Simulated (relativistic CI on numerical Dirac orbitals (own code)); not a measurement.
Mt LVII: computed level list

Calculated at this level of theory: Dirac-Coulomb-Breit CI, separate exchange-only KLI orbitals for each configuration, QED by a radiative potential, unscaled Slater integrals (own radial code, finite nucleus).

Configurations in the expansion (outside the closed core [Ar] 3d10): 4s2.4p6.4d10.4f7, 4s2.4p6.4d9.4f8, 4s2.4p6.4d10.4f6.5s, 4s2.4p5.4d10.4f8, 4s2.4p6.4d10.4f5.5s2, 4s2.4p6.4d10.4f6.5p, 4s.4p6.4d10.4f8, 4s2.4p6.4d10.4f6.6s, 4p6.4d10.4f9, 4p6.4d10.4f7.5s2. Levels of other configurations are missing.

The lowest level is 4s2.4p6.4d10.4f7 4D°_7/2, with 21 % of that term; Hund's rules for 4s2.4p6.4d10.4f7 give 8S° with J = 7/2, of which the calculation keeps J, while another term leads.

```
No.     Configuration  Term     J  E (cm⁻¹)   %  Next component (%)  Landé g  jj configuration (%)
  1  4s2.4p6.4d10.4f7   4D°   7/2         0  21              16 2F°    1.238            4f7/2 (94)
  2  4s2.4p6.4d10.4f7   6P°   7/2    217650  25              19 4H°    1.285  4f5/2^5 4f7/2^2 (88)
  3  4s2.4p6.4d10.4f7   4H°   9/2    278373  23              19 4G°    1.133  4f5/2^5 4f7/2^2 (98)
  4  4s2.4p6.4d10.4f7   4F°   5/2    279990  21              20 4D°    1.176  4f5/2^5 4f7/2^2 (97)
  5  4s2.4p6.4d10.4f7   4K°  17/2    292321  28              27 2L°    1.074  4f5/2^5 4f7/2^2 (98)
  6  4s2.4p6.4d10.4f7   2H°  11/2    317927  21              17 4G°    1.076  4f5/2^5 4f7/2^2 (96)
  7  4s2.4p6.4d10.4f7   2F°   7/2    320205  17              17 4D°    1.160  4f5/2^5 4f7/2^2 (92)
  8  4s2.4p6.4d10.4f7   2I°  13/2    324323  24              20 4H°    1.062  4f5/2^5 4f7/2^2 (97)
  9  4s2.4p6.4d10.4f7   4S°   3/2    339419  20              16 2P°    1.629  4f5/2^5 4f7/2^2 (89)
 10  4s2.4p6.4d10.4f7   2G°   9/2    341111  19              16 4G°    1.108  4f5/2^5 4f7/2^2 (96)
 11  4s2.4p6.4d10.4f7   4I°  15/2    352534  22              19 2K°    1.090  4f5/2^5 4f7/2^2 (94)
 12  4s2.4p6.4d10.4f7   4H°  11/2    377082  20              16 2H°    1.126  4f5/2^5 4f7/2^2 (93)
 13  4s2.4p6.4d10.4f7   4D°   5/2    383506  20              16 4F°    1.081  4f5/2^5 4f7/2^2 (91)
 14  4s2.4p6.4d10.4f7   4H°  13/2    395154  20              19 2I°    1.100  4f5/2^5 4f7/2^2 (94)
 15  4s2.4p6.4d10.4f7   4G°   7/2    406864  20              19 2G°    1.033  4f5/2^5 4f7/2^2 (92)
 16  4s2.4p6.4d10.4f7   4D°   3/2    422055  30              22 4F°    0.884  4f5/2^5 4f7/2^2 (87)
 17  4s2.4p6.4d10.4f7   4D°   1/2    443960  59              23 2P°    0.265  4f5/2^5 4f7/2^2 (87)
 18  4s2.4p6.4d10.4f7   2G°   9/2    445812  23              22 2H°    1.020  4f5/2^5 4f7/2^2 (90)
 19  4s2.4p6.4d10.4f7   8S°   7/2    476346  31              16 2F°    1.287  4f5/2^4 4f7/2^3 (81)
 20  4s2.4p6.4d10.4f7   2F°   5/2    515362  35              25 4G°    0.835  4f5/2^5 4f7/2^2 (74)
 21  4s2.4p6.4d10.4f7   6D°   9/2    525699  26              24 6I°    1.179  4f5/2^4 4f7/2^3 (97)
 22  4s2.4p6.4d10.4f7   6I°  17/2    536804  33              23 4N°    1.067  4f5/2^4 4f7/2^3 (96)
 23  4s2.4p6.4d10.4f7   6P°   5/2    546391  34              16 4G°    1.263  4f5/2^4 4f7/2^3 (90)
 24  4s2.4p6.4d10.4f7   6I°  11/2    548771  35              17 4G°    1.109  4f5/2^4 4f7/2^3 (95)
 25  4s2.4p6.4d10.4f7   6I°  15/2    559537  32              24 4K°    1.101  4f5/2^4 4f7/2^3 (92)
 26  4s2.4p6.4d10.4f7   6D°   7/2    560834  25              17 6I°    1.091  4f5/2^4 4f7/2^3 (91)
 27  4s2.4p6.4d10.4f7   6I°  13/2    563464  36              14 4H°    1.094  4f5/2^4 4f7/2^3 (92)
 28  4s2.4p6.4d10.4f7   2O°  23/2    572289  45              32 4N°    1.042  4f5/2^4 4f7/2^3 (99)
 29  4s2.4p6.4d10.4f7   2M°  19/2    574358  30              30 4N°    1.045  4f5/2^4 4f7/2^3 (99)
 30  4s2.4p6.4d10.4f7   6D°   3/2    577046  17              16 6F°    1.162  4f5/2^4 4f7/2^3 (96)
 31  4s2.4p6.4d10.4f7   4H°  13/2    589912  30              23 4L°    1.076  4f5/2^4 4f7/2^3 (98)
 32  4s2.4p6.4d10.4f7   6D°   1/2    591632  45              21 4P°    1.986  4f5/2^4 4f7/2^3 (91)
 33  4s2.4p6.4d10.4f7   4K°  11/2    594679  23              21 4G°    1.084  4f5/2^4 4f7/2^3 (97)
 34  4s2.4p6.4d10.4f7   4G°   9/2    595534  24              20 4H°    1.079  4f5/2^4 4f7/2^3 (96)
 35  4s2.4p6.4d10.4f7   6G°   7/2    596265  29              14 4D°    1.112  4f5/2^4 4f7/2^3 (97)
 36  4s2.4p6.4d10.4f7   2N°  21/2    599621  29              27 4N°    1.043  4f5/2^4 4f7/2^3 (98)
 37  4s2.4p6.4d10.4f7   6P°   3/2    605153  32              20 2D°    1.532  4f5/2^4 4f7/2^3 (81)
 38  4s2.4p6.4d10.4f7   4L°  15/2    608987  28              16 2K°    1.031  4f5/2^4 4f7/2^3 (96)
 39  4s2.4p6.4d10.4f7   4H°  11/2    610532  34              24 4I°    1.068  4f5/2^4 4f7/2^3 (98)
 40  4s2.4p6.4d10.4f7   2F°   5/2    612659  20              18 4D°    1.062  4f5/2^4 4f7/2^3 (90)
 41  4s2.4p6.4d10.4f7   6G°   9/2    622154  17              17 2G°    1.081  4f5/2^4 4f7/2^3 (95)
 42  4s2.4p6.4d10.4f7   6G°  11/2    626559  22              20 4K°    1.068  4f5/2^4 4f7/2^3 (96)
 43  4s2.4p6.4d10.4f7   4K°  15/2    627806  28              21 4I°    1.057  4f5/2^4 4f7/2^3 (99)
 44  4s2.4p6.4d10.4f7   4G°   7/2    627971  35              17 4H°    0.981  4f5/2^4 4f7/2^3 (96)
 45  4s2.4p6.4d10.4f7   2I°  13/2    630963  17              14 4I°    1.085  4f5/2^4 4f7/2^3 (95)
 46  4s2.4p6.4d10.4f7   4I°  15/2    632914  26              23 2K°    1.109  4f5/2^4 4f7/2^3 (98)
 47  4s2.4p6.4d10.4f7   4D°   5/2    633495  19              16 6F°    1.027  4f5/2^4 4f7/2^3 (94)
 48  4s2.4p6.4d10.4f7   2H°   9/2    635107  35              25 4I°    0.963  4f5/2^4 4f7/2^3 (97)
 49  4s2.4p6.4d10.4f7   2M°  19/2    638543  32              23 4L°    1.049  4f5/2^4 4f7/2^3 (98)
 50  4s2.4p6.4d10.4f7   2L°  17/2    638979  35              27 2M°    1.017  4f5/2^4 4f7/2^3 (97)
 51  4s2.4p6.4d10.4f7   2I°  13/2    645044  45              22 4I°    1.043  4f5/2^4 4f7/2^3 (98)
 52  4s2.4p6.4d10.4f7   4L°  17/2    646518  36              29 4K°    1.076  4f5/2^4 4f7/2^3 (99)
 53  4s2.4p6.4d10.4f7   4H°   9/2    652849  28              15 4G°    1.060  4f5/2^4 4f7/2^3 (96)
 54  4s2.4p6.4d10.4f7   4D°   3/2    653988  31              24 4F°    0.831  4f5/2^4 4f7/2^3 (88)
 55  4s2.4p6.4d10.4f7   4H°  11/2    655344  27              18 4I°    1.054  4f5/2^4 4f7/2^3 (95)
 56  4s2.4p6.4d10.4f7   4H°  13/2    655612  20              19 2K°    1.049  4f5/2^4 4f7/2^3 (94)
 57  4s2.4p6.4d10.4f7   4F°   7/2    660524  24              15 4D°    1.105  4f5/2^4 4f7/2^3 (93)
 58  4s2.4p6.4d10.4f7   4G°   5/2    664048  41              40 2F°    0.765  4f5/2^4 4f7/2^3 (91)
 59  4s2.4p6.4d10.4f7   4D°   1/2    666903  50              33 2P°    0.617  4f5/2^4 4f7/2^3 (91)
 60  4s2.4p6.4d10.4f7   4F°   3/2    670084  27              25 4D°    1.010  4f5/2^4 4f7/2^3 (86)
 61  4s2.4p6.4d10.4f7   4H°   7/2    672315  27              17 4F°    0.988  4f5/2^4 4f7/2^3 (93)
 62  4s2.4p6.4d10.4f7   2I°  11/2    682031  24              21 2H°    1.028  4f5/2^4 4f7/2^3 (94)
 63  4s2.4p6.4d10.4f7   2I°  13/2    683166  20              19 2K°    1.018  4f5/2^4 4f7/2^3 (95)
 64  4s2.4p6.4d10.4f7   4D°   5/2    684326  41              19 4P°    1.275  4f5/2^4 4f7/2^3 (95)
 65  4s2.4p6.4d10.4f7   4K°  15/2    686740  29              26 2K°    1.042  4f5/2^4 4f7/2^3 (97)
 66  4s2.4p6.4d10.4f7   2G°   7/2    688360  33              22 4G°    0.976  4f5/2^4 4f7/2^3 (93)
 67  4s2.4p6.4d10.4f7   2L°  17/2    696199  30              29 2M°    1.036  4f5/2^4 4f7/2^3 (95)
 68  4s2.4p6.4d10.4f7   4G°   9/2    697327  29              25 2G°    1.136  4f5/2^4 4f7/2^3 (94)
 69  4s2.4p6.4d10.4f7   2M°  19/2    705498  43              34 4L°    1.060  4f5/2^4 4f7/2^3 (94)
 70  4s2.4p6.4d10.4f7   4G°  11/2    714657  29              21 2H°    1.078  4f5/2^4 4f7/2^3 (95)
```

Energies count from the lowest computed level; ° marks odd parity. Filled j subshells are mostly left out of the jj labels.

The mean weight of the leading LS term, summed over parents, in these 70 levels is 29 %, and that of the leading jj configuration (from the same eigenvectors) 94 %, so jj coupling describes them better and the LS labels are nominal.

At this charge energies of transitions that change n are usually good to better than 1 %, and those within a shell (Δn = 0) to a few per cent.

LS names give the leading component of a level, which can be under half, so a name can repeat, a term be missing and a line seem to break the LS rules.

The calculation behind this took 16 s (wall time) on one thread (processor not recorded).
